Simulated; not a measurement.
Reactions of AlBH5N, SMILES `B[NH][AlH2]`.

Gas-phase electronic energies from the program, PBE0-D4/def2-TZVP geometries. CCSD(T)/CBS is the MP2 limit (def2-TZVPP, def2-QZVPP) plus CCSD(T) − MP2 in def2-TZVPP, frozen cores. This one scheme is used for every species. For Ge outer-core shells are correlated without core-valence functions, which leaves a few kJ/mol of doubt a bond. Scalar relativity is left out up to krypton. One conformer a species, not always the lowest.

Q: Order these by ΔE at CCSD(T)/CBS, lowest first. (Estimate.)
A. `B[NH][AlH2]` + `CNBN` → `BNBNC` + `[NH2][AlH2]`
B. `B[NH][AlH2]` + CH₃NH₂ → `BNC` + `[NH2][AlH2]`
C. `B[NH][AlH2]` + `[NH2][GeH3]` → `B[NH][GeH3]` + `[NH2][AlH2]`
D. `B[NH][AlH2]` + `CB[SiH3]` → `CB[SiH2][AlH2]` + `BN`
E. `B[NH][AlH2]` + `FC[SiH2][SiH3]` → `BC(F)[SiH2][SiH3]` + `[NH2][AlH2]`
F. `B[NH][AlH2]` + `[OH][AlH2]` → `[AlH2][O][AlH2]` + `BN`
G. `B[NH][AlH2]` + `CCNC` → `CC[N](C)[AlH2]` + `BN`

A: F (-19.3 kcal/mol), B (-7.2 kcal/mol), C (-5.1 kcal/mol), G (-2.6 kcal/mol), A (+1.2 kcal/mol), D (+15.6 kcal/mol), E (+26.3 kcal/mol).

Largest T1 diagnostic: 0.014, for `CB[SiH2][AlH2]`.

Wall times of runs on species here (5 to 15 atoms): PBE0-D4/def2-TZVPP single point (17 runs), 0.65 to 5.5 s each; PBE0-D4/def2-TZVP vibrational analysis (15 runs), 9 s to 4.4 min each. They ran on 2 to 4 threads of various Arm Neoverse and Intel Xeon processors (where recorded). Some hosts were shared with other jobs. The program was a development build.
